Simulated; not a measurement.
# Ligand exchange: C3H7I + SiH(CH3)2I → C2H4I2 + SiH(CH3)3

Gas-phase species: C3H7I `CCCI`, singlet; SiH(CH3)2I, singlet; C2H4I2 (1,2-diiodoethane) `ICCI`, singlet; SiH(CH3)3 (trimethylsilane), singlet. The partners trade CH3 for I: C–CH3 and Si–I bonds give way to C–I and Si–CH3.

Shapes, held fixed at every level: PBE0-D4/def2-TZVP. Flexible molecules stand in one conformer, not always the lowest. Programs: an electronic-structure code. Electronic energies: no zero-point or thermal term.

```tsv
level	kind	ΔE (kJ/mol)	less CCSD(T)/def2-TZVPP
HF/def2-TZVPP	Hartree–Fock	+106.8	+14.2
PBE-D4/def2-TZVPP	GGA	+91.4	-1.2
r2SCAN-D4/def2-TZVPP	meta-GGA	+95.0	+2.4
B3LYP-D4/def2-TZVPP	global hybrid	+91.3	-1.3
B2PLYP/def2-TZVPP	double hybrid	+92.4	-0.2
MP2/def2-TZVPP	perturbation theory	+96.3	+3.7
CCSD/def2-TZVPP	coupled cluster or CI	+95.2	+2.6
CCSD(T)/def2-TZVPP	coupled cluster or CI	+92.6	0.0
```

The highest level, CCSD(T)/def2-TZVPP, gives ΔE = +92.6 kJ/mol; the levels span +91.3 to +106.8. The column of differences is taken from that level and isn't an error. No measured value is set beside it here. For atoms past krypton def2 sets carry core potentials with scalar relativity. Outer-core shells of I are correlated, in sets that cover them unevenly.

Run times: 24 timed runs behind this (inputs of 8 to 14 atoms) took 1.3 s to 4.1 min of wall time each (median 6.3 s), on 1 to 4 threads of various Arm Neoverse and Intel Xeon processors (where recorded). Some hosts were shared, so the times are rough. The program was a development build.
